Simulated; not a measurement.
Th67+, configuration [Ar] 3d5.

Method: non-relativistic Kohn-Sham, TPSS, spin-polarised, spherical densities, point nucleus; open shells are filled with parallel spins first (spin-orbit coupling, left out, can overturn this in heavy ions); meta-GGA in the generalised Kohn-Sham scheme; relativity is left out, which matters for an element this heavy; computed with a radial shooting solver on a logarithmic mesh with Libxc functionals.

Energy parts (eV):
part                       energy
total                  -537279.16
kinetic                 537246.35
electron-nucleus      -1134083.52
Hartree                  66044.33
exchange-correlation     -6486.31

Orbitals (lengths in bohr, moments of r in powers of bohr; <r^-3> diverges for s and p1/2; r(90%) holds 90 % of the orbital's charge):
| orbital | occ. | eigenvalue (eV) | <r^-3> | <1/r> | r(90%) |
|---|---|---|---|---|---|
| 1s up | 1 | -100872.9 | - | 89.47 | 0.0298 |
| 1s down | 1 | -100872.8 | - | 89.47 | 0.0298 |
| 2s up | 1 | -21305.10 | - | 21.31 | 0.107 |
| 2s down | 1 | -21271.00 | - | 21.34 | 0.107 |
| 2p up | 3 | -20783.56 | 26500 | 21.32 | 0.0950 |
| 2p down | 3 | -20758.69 | 26570 | 21.35 | 0.0949 |
| 3s up | 1 | -8373.787 | - | 8.815 | 0.242 |
| 3s down | 1 | -8343.326 | - | 8.784 | 0.242 |
| 3p up | 3 | -8150.560 | 6673 | 8.769 | 0.233 |
| 3p down | 3 | -8115.521 | 6612 | 8.736 | 0.234 |
| 3d up | 5 | -7773.440 | 1218 | 8.674 | 0.207 |
| 3d down | 0 | -7725.675 | 1213 | 8.654 | 0.207 |
| 4s up | 0 | -4427.280 | - | 4.702 | 0.437 |
| 4s down | 0 | -4416.474 | - | 4.688 | 0.438 |
| 4p up | 0 | -4326.564 | 2520 | 4.668 | 0.432 |
| 4p down | 0 | -4314.534 | 2502 | 4.655 | 0.433 |

The highest occupied level is 3d up at -7773.4 eV. Summed over all electrons, <r^2> = 0.3799 bohr^2, which gives a Langevin (diamagnetic) susceptibility term of -0.301 x 10^-6 cm^3/mol. For comparison, the ionisation energy in NIST's Atomic Spectra Database is 7810 eV (theoretical). In exact Kohn-Sham theory the highest level is minus the ionisation energy, but local and semilocal functionals leave it too shallow, through self-interaction and a potential that decays too fast; potentials with the right tail come closer. The density falls to 0.001 e/bohr^3 at r = 0.51 bohr. The electron density at the nucleus is 5.24e+05 e/bohr^3. Virial ratio -V/T = 2.00006.

Run time: the calculation behind this took 0.11 s of wall time on one thread (processor not recorded).
